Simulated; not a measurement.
Reactions of C3H11BSi, SMILES `CBC[SiH2]C`.

Computed with an electronic-structure code on PBE0-D4/def2-TZVP structures; ΔE is electronic, products minus reactants. CCSD(T)/CBS is the MP2 limit (def2-TZVPP, def2-QZVPP) plus CCSD(T) − MP2 in def2-TZVPP, frozen cores. This one scheme is used for every species. DFT in def2-TZVPP. For Ge outer-core shells are correlated without core-valence functions, which leaves a few kJ/mol of doubt a bond. Scalar relativity is left out up to krypton. One conformer a species, not always the lowest.

```json
{"reaction": "`CBC[SiH2]C` + `[SH][GeH3]` → `CB[S][GeH3]` + `C[SiH2]C`", "CCSD(T)/CBS(def2) (kJ/mol)": "-75"}
{"reaction": "`CBC[SiH2]C` + `O[SiH](O)F` → `CBO[SiH](O)F` + `C[SiH2]C`", "CCSD(T)/CBS(def2) (kJ/mol)": "-116"}
{"reaction": "`CBC[SiH2]C` + `CSS` → `C[SiH2]SSC` + `CBC`", "CCSD(T)/CBS(def2) (kJ/mol)": "-51"}
{"reaction": "`CBC[SiH2]C` + NH₃ → `CBN` + `C[SiH2]C`", "CCSD(T)/CBS(def2) (kJ/mol)": "?"}
```

Fill in the missing values. (An estimate is asked.)

The program gave: `CBC[SiH2]C` + NH₃ → `CBN` + `C[SiH2]C`: -116.2 kJ/mol.

Largest T1 diagnostic: 0.013, for `CB[S][GeH3]`.

Wall times of runs on species here: PBE0-D4/def2-TZVP vibrational analysis (8 runs), 7.5 to 88 s each. They ran on 2 threads of AMD EPYC 7R13 (where recorded), plus one NVIDIA H100 GPU for one of the runs. Some shared hosts and GPUs; development build.
